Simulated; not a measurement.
Values are calculated unless marked as measured or tabulated.
All-electron atom: the vanadium ion V3+ in [Ar] 3d2 (the NIST ground configuration). Level of theory: non-relativistic Kohn-Sham, r2SCAN, spin-polarised, spherical densities, point nucleus; open shells are filled with parallel spins first; meta-GGA in the generalised Kohn-Sham scheme (a radial shooting solver on a logarithmic mesh with Libxc functionals).

Unscreened Slater integrals over Kohn-Sham orbitals (hartree). They are taken over the spin-up orbitals. Empty in this configuration: 4s.

integral,value
"F0(3d,3d)",0.78878
"F2(3d,3d)",0.37376
"F4(3d,3d)",0.23437
"F0(3d,3p)",0.84119
"F2(3d,3p)",0.40518
"G1(3d,3p)",0.50360
"G3(3d,3p)",0.30679
"F0(3d,3s)",0.86082
"G2(3d,3s)",0.38483
"F0(3d,2p)",1.0845
"F2(3d,2p)",0.19759
"G1(3d,2p)",0.14063
"G3(3d,2p)",0.079609
"F0(3d,4s)",0.43905
"G2(3d,4s)",0.057453
"F0(3p,3p)",0.90710
"F2(3p,3p)",0.45790
"F0(3p,3s)",0.92956
"G1(3p,3s)",0.61981
"F0(3p,2p)",1.2289
"F2(3p,2p)",0.23986
"G0(3p,2p)",0.093813
"G2(3p,2p)",0.097440
"F0(3p,4s)",0.44835
"G1(3p,4s)",0.035895
"F0(3s,3s)",0.95417
"F0(3s,2p)",1.2668
"G1(3s,2p)",0.10271
"F0(3s,4s)",0.45108
"G0(3s,4s)",0.025777
"F0(2p,2p)",3.3233
"F2(2p,2p)",1.5626
"F0(2p,4s)",0.49270
"G1(2p,4s)",0.014304
"F0(4s,4s)",0.35481

Derived for the open shells (J is the average intra-shell exchange parameter used in DFT+U). 3d: Racah B = F2/49 - 5 F4/441 = 0.004971 hartree, C = 35 F4/441 = 0.01860 hartree, C/B = 3.74, F4/F2 = 0.627, J = (F2 + F4)/14 = 0.04344 hartree.

Cost: the run behind this took 0.16 s on one thread (processor not recorded).
